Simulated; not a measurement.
Reactions of dimethylcadmium, C2H6Cd.

Computed with an electronic-structure code on PBE0-D4/def2-TZVP structures; ΔE is electronic, products minus reactants. CBS: MP2 limit from def2 TZ/QZ plus the TZ coupled-cluster correction, frozen cores. This one scheme is used for every species. Functionals use def2-TZVPP. def2 core potentials past Kr. For Br, Cd, In, Sn outer-core shells are correlated without core-valence functions, which leaves a few kJ/mol of doubt a bond. Scalar relativity is left out up to krypton. Each species was taken in one conformer, which may not be the lowest. Close contacts that the SMILES don't draw, and that count in the energies: O···B 1.66 Å in `BC(C)(C)O`.

```csv
reaction,CCSD/CBS(def2) (kJ/mol),MP2/CBS(def2) (kJ/mol),PBE0-D4 (kJ/mol),HF/CBS(def2) (kJ/mol),CCSD(T)/CBS(def2) (kJ/mol)
`[CH3][Cd][CH3]` + `[NH2][Cd][Cl]` → `[CH3][Cd][NH2]` + `[CH3][Cd][Cl]`,-18,-20,-18,-17,-18
`[CH3][Cd][CH3]` + `CC(C)[O][In]([Cl])[Cl]` → `[CH3][Cd][CH](C)C` + `C[O][In]([Cl])[Cl]`,64,65,62,58,65
`[CH3][Cd][CH3]` + `[Cl][In]([Br])[Br]` → `[CH3][Cd][Br]` + `[CH3][In]([Cl])[Br]`,-58,-52,-55,-71,-55
`[CH3][Cd][CH3]` + `CC(C)OB(N)F` → `[CH3][Cd][CH](C)C` + `COB(N)F`,57,54,54,60,56
`[CH3][Cd][CH3]` + `CCC` → `[CH3][Cd][CH](C)C` + CH₄,21,15,19,33,18
`[CH3][Cd][CH3]` + `N[SiH2][SnH3]` → `[CH3][Cd][NH2]` + `C[SiH2][SnH3]`,25,26,24,31,24
`[CH3][Cd][CH3]` + `CCCCCCC` → `C[CH2][Cd][CH3]` + `CCCCCC`,24,22,22,30,23
`[CH3][Cd][CH3]` + `ClC(Cl)Br` → `[CH3][Cd][Br]` + `CC(Cl)Cl`,-242,-227,-233,-287,-234
`[CH3][Cd][CH3]` + `BC(C)(C)O` → `[CH3][Cd][OH]` + `BC(C)(C)C`,-60,-57,-39,-77,-55
`[CH3][Cd][CH3]` + `N[Si](F)(Cl)Cl` → `[CH3][Cd][F]` + `C[Si](N)(Cl)Cl`,56,62,50,54,56
```

Largest T1 diagnostic: 0.015, for `C[O][In]([Cl])[Cl]`.

Wall-clock times of runs on species here (4 to 23 atoms): PBE0-D4/def2-TZVPP single point (27 runs), 0.25 to 13 s each on 2 to 4 threads, plus one NVIDIA H100 GPU for 5 of the runs; PBE0-D4/def2-TZVP vibrational analysis (23 runs), 1.7 s to 4.4 min each on 2 to 4 threads, plus one NVIDIA H100 GPU for 2 of the runs. They ran on various AMD EPYC and Arm Neoverse processors (where recorded). Some hosts and some GPUs were shared, so the times are rough. The program was a development build.
